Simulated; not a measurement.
Minus the highest occupied eigenvalue as an estimate of the ionisation energy, Fr60+ to Fr79+. The LB94 potential has the -1/r tail that LDA and GGA lack but no energy functional. All-electron calculation, Dirac Kohn-Sham, LB94 model potential, spin-unpolarised, spherical densities, finite nucleus; open shells fill j = l - 1/2 first; Fermi nuclear charge, rms radius 5.6951 fm. Program: a radial shooting solver on a logarithmic mesh with Libxc functionals.

| species | configuration | HOMO | -e(HOMO) (eV) | <r> (bohr) | IE, NIST (eV) | kind |
|---|---|---|---|---|---|---|
| Fr60+ | [Ar] 3d9 | 3d5/2 | 6500.0 | 0.144 | 6516 | theory |
| Fr61+ | [Ar] 3d8 | 3d5/2 | 6660.6 | 0.144 | 6678 | theory |
| Fr62+ | [Ar] 3d7 | 3d5/2 | 6822.6 | 0.143 | 6849 | theory |
| Fr63+ | [Ar] 3d6 | 3d5/2 | 6986.2 | 0.142 | 7013 | theory |
| Fr64+ | [Ar] 3d5 | 3d5/2 | 7151.2 | 0.141 | 7172 | theory |
| Fr65+ | [Ar] 3d4 | 3d3/2 | 7481.3 | 0.135 | 7500 | theory |
| Fr66+ | [Ar] 3d3 | 3d3/2 | 7654.3 | 0.134 | 7670 | theory |
| Fr67+ | [Ar] 3d2 | 3d3/2 | 7828.8 | 0.134 | 7850 | theory |
| Fr68+ | [Ar] 3d1 | 3d3/2 | 8004.7 | 0.133 | 8020 | theory |
| Fr69+ | [Ar] | 3p3/2 | 8495.9 | 0.155 | 8500 | theory |
| Fr70+ | [Ne] 3s2 3p5 | 3p3/2 | 8648.5 | 0.154 | 8640 | theory |
| Fr71+ | [Ne] 3s2 3p4 | 3p3/2 | 8801.9 | 0.154 | 8800 | theory |
| Fr72+ | [Ne] 3s2 3p3 | 3p3/2 | 8956.3 | 0.153 | 8950 | theory |
| Fr73+ | [Ne] 3s2 3p2 | 3p1/2 | 9924.8 | 0.138 | 9890 | theory |
| Fr74+ | [Ne] 3s2 3p1 | 3p1/2 | 10096.0 | 0.138 | 10070 | theory |
| Fr75+ | [Ne] 3s2 | 3s1/2 | 10463.8 | 0.147 | 10420 | theory |
| Fr76+ | [Ne] 3s1 | 3s1/2 | 10624.6 | 0.147 | 10590 | theory |
| Fr77+ | [Ne] | 2p3/2 | 22313 | 0.0585 | 22330 | theory |
| Fr78+ | [He] 2s2 2p5 | 2p3/2 | 22719 | 0.0582 | 22730 | theory |
| Fr79+ | [He] 2s2 2p4 | 2p3/2 | 23127 | 0.0579 | 23170 | theory |

Reference values: NIST Atomic Spectra Database (exp. = measured, semi-emp. = semi-empirical, theory = theoretical value adopted there). Spin polarisation and multiplet splitting are left out.

Beside tabulated values, note that spin-unpolarised runs miss the spin-polarisation part of the exchange energy of open shells.

Run times: 20 timed runs behind this took 0.07 to 0.14 s of wall time each (median 0.11 s), on one thread (processor not recorded).
